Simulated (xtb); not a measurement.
Al(Me)(OH)(PH2) (CH6AlOP), SMILES [OH][Al]([CH3])[PH2]. All values are semi-empirical tight-binding results from xtb (GFN2-xTB unless named), good for trends rather than for accurate numbers. Coordinates come from a GFN2-xTB optimisation. Other conformers were not sampled.

For metal compounds this method's bond lengths and energies can be far off.

```yaml
orbital_gap: 3.45 eV
zero_point_energy: 40.0 kcal/mol
G − E(el) at 298.15 K (modified RRHO): 19.6 kcal/mol
```
